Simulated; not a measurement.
The same ligand exchange along the group B, Ga, In.

Isolated molecules relaxed with PBE0-D4/def2-TZVP; ΔE leaves out vibrations. CCSD(T)/CBS adds triple-zeta CCSD(T) − MP2 to the extrapolated MP2 energy (def2 sets, frozen cores). This one scheme is used for every species. DFT in def2-TZVPP. Elements past krypton have def2 core potentials. For Ga, In outer-core shells are correlated without core-valence functions, which leaves a few kJ/mol of doubt a bond. Scalar relativity is left out up to krypton. Each species was taken in one conformer, which may not be the lowest.

```csv
reaction,CCSD/CBS(def2) (eV),RPA@PBE/def2-TZVPP (eV),CCSD(T)/CBS(def2) (eV)
`CCB(F)F` + H₂S → `CCB(F)S` + H–F,0.88,0.88,0.83
`C[CH2][Ga]([F])[F]` + H₂S → `C[CH2][Ga]([F])[SH]` + H–F,-0.06,0.01,-0.09
`C[CH2][In]([F])[F]` + H₂S → `C[CH2][In]([F])[SH]` + H–F,-0.32,-0.28,-0.34
```

Largest T1 diagnostic: 0.015, for `C[CH2][In]([F])[F]`.

Wall times of runs on species here: CCSD(T)/def2-TZVPP single point (8 runs), 0.25 s to 9.9 min each. They ran on 2 to 4 threads of Arm Neoverse V1 or Arm Neoverse V2 (where recorded). Some shared hosts; development build.
